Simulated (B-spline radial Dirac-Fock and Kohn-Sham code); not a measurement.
# Elastic scattering of 38.9 keV electrons by neutral astatine

Method: relativistic (Dirac) partial waves in the static field of the Dirac-Fock atom with Furness-McCarthy exchange, without polarisation or absorption potentials. Computed with a radial atomic solver.

Input of the calculation (task.json; shells as n, l, electrons):

```json
{"items": [{
  "Z": 85,
  "q": 0,
  "cfg": [[1, 0, 2], [2, 0, 2], [2, 1, 6], [3, 0, 2], [3, 1, 6], [3, 2, 10], [4, 0, 2], [4, 1, 6], [4, 2, 10], [4, 3, 14], [5, 0, 2], [5, 1, 6], [5, 2, 10], [6, 0, 2], [6, 1, 5]],
  "A": 210,
  "rrms": 5.5391,
  "do": "elastic",
  "energies": [[38900.0, 0]],
  "theta": [0, 0.5, 1, 2, 4, 8, 12, 16, 24, 32, 45, 60, 75, 90, 105, 120, 135, 150, 165, 180]
}]}
```

Run with: `python xray2_run.py task.json out`

| θ (°) | dσ/dΩ (a₀²/sr) | Sherman function |
| --- | --- | --- |
| 0 | 555 | 0.000 |
| 0.5 | 454 | 0.000 |
| 1 | 275 | 0.000 |
| 2 | 83.7 | 0.000 |
| 4 | 14.6 | 0.000 |
| 8 | 1.88 | 0.000 |
| 12 | 0.532 | -0.001 |
| 16 | 0.221 | -0.002 |
| 24 | 0.0603 | 0.001 |
| 32 | 0.0228 | 0.018 |
| 45 | 0.00744 | 0.066 |
| 60 | 0.00310 | 0.067 |
| 75 | 0.00173 | -0.047 |
| 90 | 0.00119 | -0.218 |
| 105 | 0.000943 | -0.347 |
| 120 | 0.000830 | -0.386 |
| 135 | 0.000778 | -0.342 |
| 150 | 0.000756 | -0.248 |
| 165 | 0.000748 | -0.129 |
| 180 | 0.000746 | 0.000 |

The total elastic cross section is 1.61 a₀², the first transport cross section 0.0245 a₀² and the second, weighted with (3/2) sin²θ, 0.0479 a₀². The mean deflection is ⟨1 − cos θ⟩ = 0.0152, and 0.34 % of the collisions scatter beyond 90°.
